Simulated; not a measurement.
C2H5AlOS can be A, `[CH3][AlH][C](=O)S`, or B, `O/C(S)=[CH]/[AlH2]`.

Gas-phase electronic energies from the program, PBE0-D4/def2-TZVP geometries. CCSD(T)/CBS adds triple-zeta CCSD(T) − MP2 to the extrapolated MP2 energy (def2 sets, frozen cores). Functionals use def2-TZVPP. B3LYP here is the variant with VWN-RPA as its local correlation; programs differ in this. Each species was taken in one conformer, which may not be the lowest.

**Question.** Which is lower in electronic energy at CCSD(T)/CBS, and by how much? (An estimate is asked.)

**Answer.** The calculation gave: A, by 66.1 kJ/mol.

**Question.** Give E(B) − E(A) in kJ/mol with CCSD(T)/def2-TZVPP, MP2/def2-TZVPP, B3LYP, B2PLYP, CCSD/def2-TZVPP, HF/def2-TZVPP, r2SCAN-D4. (An estimate is asked.)

**Answer.** The calculation gave: CCSD(T)/def2-TZVPP 66.2, MP2/def2-TZVPP 62.6, B3LYP 74.0, B2PLYP 71.7, CCSD/def2-TZVPP 63.6, HF/def2-TZVPP 57.8, r2SCAN-D4 70.7. None reverses the order clearly.

Largest T1 diagnostic: 0.016.

From PBE to PBE0 (25 % exact exchange), in def2-TZVPP and without D4, E(B) − E(A) moves by −11.0 kJ/mol. The D4 term adds −3.0 kJ/mol with B3LYP and −1.4 kJ/mol with PBE0; it sums over pairs of atoms, weighted by their polarisabilities, and B3LYP, whose exchange is more repulsive, gets the larger term.

Wall-clock times of runs on species here (10 atoms): PBE0-D4/def2-TZVPP single point (2 runs), 3.1 s each; r2SCAN-D4/def2-TZVPP single point (2 runs), 4.9 to 5 s each; PBE0-D4/def2-TZVP relaxation (2 runs), 62 to 93 s each; CCSD(T)/def2-TZVPP single point (2 runs), 1.9 to 2 min each. They ran on 4 threads of Arm Neoverse V1. The hosts were shared, and the program was a development build.
